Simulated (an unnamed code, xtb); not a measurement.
Species: BOF, charge 0, multiplicity 3. SMILES of the parent species: O=BF
Coordinates optimised at B3LYP-D3(BJ)/def2-TZVP (unnamed code):
```
B
F 1 1.3157
O 1 1.3726 2 114.74
```
Charge 0, spin multiplicity 3.

Harmonic wavenumbers from GFN2-xTB (xtb, at its own minimum), cm⁻¹: 456, 818, 1428.

Question: Give the harmonic wavenumbers at B3LYP-D3(BJ)/def2-TZVP (unnamed code, finite differences of forces, unscaled).

Answer: 446, 1172, 1321 cm⁻¹. Zero-point energy 4.2 kcal/mol.

Question: From these and the geometry, give the ideal-gas thermochemistry at 298.15 K and 1 atm (rigid rotor, harmonic oscillator).

Answer: Point group Cs, rotational symmetry number 1. Rotational constants 116.7, 11.34, 10.34 GHz. S(trans) 37.39, S(rot) 20.69, S(vib) 0.88, S(elec, spin only) 2.18, S 61.1 cal/(mol K). H(298) - H(0) 2.56 kcal/mol; G - E(el) -11.5 kcal/mol.
